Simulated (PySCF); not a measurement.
# NQR parameters of In(CNMe)F3 (SMILES C[N+]#[C-]->[In]([F])([F])[F])

Geometry (Å), atoms numbered from 1 in this order:
```xyz
10

In   -0.027   -0.026   -2.567
C     0.035   -0.017   -0.217
N     0.048   -0.005    0.940
C     0.049    0.012    2.349
H    -0.988   -0.015    2.713
H     0.537    0.930    2.703
H     0.591   -0.867    2.724
F     1.895   -0.030   -2.926
F    -1.011    1.639   -2.861
F    -1.002   -1.697   -2.856
```

Method: field gradients with picture change at PBE0/pcSseg-1 (x2c-TZVPall-2c with s functions decontracted on In), 2c X2C, spin–orbit coupling included (SNSO), no solvent, finite nuclei, structure from PBE0-D3(BJ)/def2-SVP; PySCF 2.14.0.

Quadrupole moments (barn): 115In 0.77, 14N 0.02044.

Question: Give Vzz, the asymmetry η and eQq/h.

Answer: 
```json
{"nucleus": "115In", "atoms": "In1", "Vzz (au)": "2.381", "η": "0.02", "eQq/h (MHz)": "430.8"}
{"nucleus": "14N", "atoms": "N3", "Vzz (au)": "0.050", "η": "0.01", "eQq/h (MHz)": "0.24"}
```

Question: What do the heavy atoms' gradients become without picture change?

Answer: 
```json
{"atoms": "In1", "with picture change": "2.381", "without": "2.636"}
```

Vzz in au. Without picture change the untransformed operator acts on decoupled orbitals, whose amplitude near the nucleus is too large.

Time and hardware: the PySCF run behind this (10 atoms in its input) took 3 min (wall time) on one thread of Arm Neoverse V1, with a peak memory of 1.4 GiB. The host was shared with other jobs.
